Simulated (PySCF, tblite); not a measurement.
Isomers of C7H8P2, one GFN2-xTB conformer each. Single-point energies are computed at PBE0/pcSseg-1 (PySCF, gas phase, no added dispersion term), electronic only.

Task: Rank them by PBE0/pcSseg-1 energy, lowest first (kcal/mol).
A. `[H]/[P:9]=[P:8]/[c:7]1[c:2]([CH3:1])[cH:3][cH:4][cH:5][cH:6]1` with C6–C7–P8–P9 -42°
B. `[H]/[P:1]=[P:2]/[CH2:3][c:4]1[cH:5][cH:6][cH:7][cH:8][cH:9]1` with P1–P2–C3–C4 84°, P2–C3–C4–C5 -90°
C. `[H]/[P:8]=[P:7]/[c:6]1[cH:5][cH:4][cH:3][c:2]([CH3:1])[cH:9]1` with C5–C6–P7–P8 -165°
D. `[CH2:1]=[CH:2][c:3]1[cH:4][cH:5][p:6][c:7]([CH3:8])[p:9]1` with C1–C2–C3–C4 7°

Result: C (0.0), A (1.5), B (4.1), D (22.2).

As drawn, the highest has a C=C bond outside aromatic rings, which the lowest lacks. Neighbours under 2.5 kcal/mol apart ([H]/P=P/c1cccc(C)c1 and [H]/P=P/c1ccccc1C) can change places with a better method, another conformer or zero-point energy. GFN2-xTB itself gives, in the same order: 0.0, 0.2, 4.0, 39.2. Both levels put the same isomer lowest; measured from each level's own lowest isomer, the values differ by up to 17.0 kcal/mol (C=Cc1ccpc(C)p1: 39.2 against 22.2).

Task: Which frontier levels, dipoles and rotational constants go with these structures?

Result: 
```csv
SMILES,"HOMO (eV, PBE0/pcSseg-1)",LUMO (eV),dipole (D),"A, B, C (MHz)"
[H]/P=P/c1cccc(C)c1,-6.86,-2.80,1.99,"2171, 765.9, 571.7"
[H]/P=P/c1ccccc1C,-6.87,-2.79,1.33,"2100, 866.3, 644.6"
[H]/P=P/Cc1ccccc1,-6.84,-2.75,0.76,"2505, 711.8, 612.6"
C=Cc1ccpc(C)p1,-6.68,-2.31,0.98,"2260, 878.1, 635.4"
```

Task: What happens when harmonic zero-point energies from GFN2-xTB frequencies are added?

Result: 
| SMILES | ZPE (kcal/mol) | electronic (kcal/mol) | with ZPE (kcal/mol) |
| --- | --- | --- | --- |
| [H]/P=P/c1cccc(C)c1 | 78.3 | 0.0 | 0.0 |
| [H]/P=P/c1ccccc1C | 78.4 | 1.5 | 1.6 |
| [H]/P=P/Cc1ccccc1 | 78.6 | 4.1 | 4.4 |
| C=Cc1ccpc(C)p1 | 78.3 | 22.2 | 22.2 |

The zero-point energies span 0.3 kcal/mol. The order is unchanged.

Wall times with 17 atoms in the input, where recorded: PBE0/pcSseg-1 NMR shielding in PySCF (4 runs), 40 s to 1.8 min each. They ran on one thread of Arm Neoverse V2 (where recorded). The times give a sense of scale. Some hosts were shared with other jobs.
